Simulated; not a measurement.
Reactions of C2H7FOSSi, SMILES `CO[SiH](F)SC`.

Isolated molecules relaxed with PBE0-D4/def2-TZVP; ΔE leaves out vibrations. CCSD(T)/CBS adds triple-zeta CCSD(T) − MP2 to the extrapolated MP2 energy (def2 sets, frozen cores). This one scheme is used for every species. DFT in def2-TZVPP. Elements past krypton have def2 core potentials. For Sn, W outer-core shells are correlated without core-valence functions, which leaves a few kJ/mol of doubt a bond. One conformer a species, not always the lowest.

| reaction | PBE-D4 (eV) | CCSD(T)/CBS(def2) (eV) |
| --- | --- | --- |
| `CO[SiH](F)SC` + `[NH2][Sn]([F])([F])[F]` → `CS[SiH](N)F` + `C[O][Sn]([F])([F])[F]` | 0.34 | 0.38 |
| `CO[SiH](F)SC` + `C[N]=[W](=[O])([F])[Cl]` → `CS[SiH](F)Cl` + `C[N]=[W](=[O])([F])[O]C` | 0.20 | 0.30 |
| `CO[SiH](F)SC` + NH₃ → `CO[SiH](N)F` + CH₃SH | 0.05 | -0.05 |
| `CO[SiH](F)SC` + `CS[SiH3]` → `CO[SiH](F)[SiH3]` + `CSSC` | 1.28 | 1.49 |

Largest T1 diagnostic: 0.020, for `C[N]=[W](=[O])([F])[Cl]`.

Wall times of runs on species here: PBE0-D4/def2-TZVP vibrational analysis (11 runs), 7.5 s to 9.3 min each. They ran on 2 to 4 threads of various AMD EPYC, Arm Neoverse and Intel Xeon processors (where recorded), plus one NVIDIA H100 GPU for 2 of the runs. Some shared hosts and GPUs; development build.
